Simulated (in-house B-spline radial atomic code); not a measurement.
Radial electron density of Cf⁵⁺, [Xe] 4f14 5d10 5f7 6s2 6p5 9s1. Computed with an all-electron radial atomic-structure program (B-spline basis): Dirac-Hartree-Fock, average of configuration, Fermi nucleus of rms radius 5.84348 fm.

Columns: r (bohr), 4πr²n(r) (electrons per bohr), bar.

```
0.000262    5.339 #
0.000336    7.647 ##
 0.00043     10.8 ##
0.000552    15.15 ###
0.000708    21.02 #####
0.000908    28.82 #######
 0.00116    38.83 #########
 0.00149    51.83 ############
 0.00192    68.08 ################
 0.00246    86.74 ####################
 0.00315    107.2 ########################
 0.00404    127.7 #############################
 0.00518    145.2 #################################
 0.00665      156 ####################################
 0.00852    157.4 ####################################
  0.0109      150 ##################################
   0.014    139.9 ################################
   0.018      138 ###############################
  0.0231    152.8 ###################################
  0.0296    178.3 #########################################
  0.0379    192.8 ############################################
  0.0486    180.1 #########################################
  0.0624    158.4 ####################################
    0.08    165.4 ######################################
   0.103    189.1 ###########################################
   0.132    171.3 #######################################
   0.169    127.7 #############################
   0.216    128.2 #############################
   0.278    139.8 ################################
   0.356    98.71 #######################
   0.457    55.86 #############
   0.586    47.93 ###########
   0.751    39.86 #########
   0.963    25.32 ######
    1.24    15.14 ###
    1.58    8.009 ##
    2.03      2.7 #
    2.61   0.4492 
    3.34  0.09319 
    4.29  0.09126 
     5.5  0.01683 
    7.05    0.241 
    9.04    0.136 
    11.6   0.0122 
    14.9 0.0001565 
    19.1 2.145e-07 
    24.5 2.395e-13
```

On this grid the curve has 5 maxima, near 0.00852, 0.0379, 0.103, 0.278, 7.05 bohr.

The 5f7/2 radial function P(r) = rR(r), positive near the nucleus, with its small component Q(r) (sign convention: Q ≈ (P' + κP/r)/2c):

```json
{"r (bohr)": "0.018", "P": "0.001542", "Q": "-0.0001302"}
{"r (bohr)": "0.0296", "P": "0.008438", "Q": "-0.0006909"}
{"r (bohr)": "0.0486", "P": "0.03951", "Q": "-0.0031"}
{"r (bohr)": "0.08", "P": "0.1477", "Q": "-0.01098"}
{"r (bohr)": "0.132", "P": "0.3866", "Q": "-0.02707"}
{"r (bohr)": "0.216", "P": "0.5616", "Q": "-0.03881"}
{"r (bohr)": "0.356", "P": "0.1442", "Q": "-0.02243"}
{"r (bohr)": "0.586", "P": "-0.7727", "Q": "0.009474"}
{"r (bohr)": "0.963", "P": "-1.051", "Q": "0.01775"}
{"r (bohr)": "1.58", "P": "-0.5477", "Q": "0.007813"}
{"r (bohr)": "2.61", "P": "-0.1068", "Q": "0.001275"}
{"r (bohr)": "4.29", "P": "-0.004474", "Q": "4.792e-05"}
```

Timing: the run behind this took 1.9 s on one thread (processor not recorded).
